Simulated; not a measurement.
`[CH3][Ge]([CH3])([CH3])[Cl]` + H₂ → `[CH3][GeH]([CH3])[CH3]` + HCl at 500 K and 1 bar (hydrogenolysis of a Ge–Cl bond).

Program: an electronic-structure code. Geometries: PBE0-D4/def2-TZVP. ΔE: electronic, gas phase. CCSD(T)/CBS adds triple-zeta CCSD(T) − MP2 to the extrapolated MP2 energy (def2 sets, frozen cores). This one scheme is used for every species. For Ge outer-core shells are correlated without core-valence functions, which leaves a few kJ/mol of doubt a bond. Scalar relativity is left out up to krypton.

```csv
species,CCSD(T)/CBS energy (Eh),H − E (kJ/mol),S (J/(mol·K))
`[CH3][Ge]([CH3])([CH3])[Cl]`,-2655.54911,351.4,465.0
H₂,-1.17544,41.0,145.5
`[CH3][GeH]([CH3])[CH3]`,-2196.31324,361.7,425.4
HCl,-460.38127,32.5,201.9
```

H − E and S are ideal-gas, rigid-rotor, harmonic terms from PBE0-D4/def2-TZVP. For small species the MP2-based limit differs from directly extrapolated CCSD(T) by up to some mEh (0.8 for H₂); such offsets cancel only in part. 1 Eh = 2625.50 kJ/mol, R = 8.31446 J/(mol·K).

Problem. By hand: ΔE, ΔH, ΔS and ΔG.

Solution. ΔE = (-2196.31324) + (-460.38127) − (-2655.54911) − (-1.17544) = 0.03004 Eh = 78.9 kJ/mol. Δ(H − E) = 361.7 + 32.5 − 351.4 − 41.0 = 1.8, so ΔH = 80.7 kJ/mol. ΔS = 425.4 + 201.9 − 465.0 − 145.5 = 16.8 J/(mol·K). ΔG = 80.7 − 500 × (16.8)/1000 = 72.3 kJ/mol.

Problem. By hand: the equilibrium constant, and the temperature at which ΔG would vanish if ΔH and ΔS stayed fixed.

Solution. log₁₀ K = −ΔG/(RT ln 10) = -7.6. ΔG = 0 at ΔH/ΔS = 4804 K, far beyond where these terms or the molecules hold.

ΔH outweighs TΔS. A doubt of 5 kJ/mol in ΔE shifts log₁₀ K by 0.5 here. These are equilibria of isolated gas molecules and say nothing of rates. Largest T1 diagnostic: 0.009 (customary marks: 0.02 for closed shells, 0.045 for open ones).

Wall-clock times of runs on species here (2 to 14 atoms): PBE0-D4/def2-TZVP relaxation (4 runs), 0.15 to 16 s each on 2 to 4 threads, plus one NVIDIA H100 GPU for one of the runs; PBE0-D4/def2-TZVP vibrational analysis (4 runs), 0.15 s to 4 min each on 2 to 4 threads, plus one NVIDIA H100 GPU for one of the runs. They ran on AMD EPYC 7R13 or Intel Xeon Platinum 8488C (where recorded). Some hosts and some GPUs were shared, so the times are rough. The program was a development build.
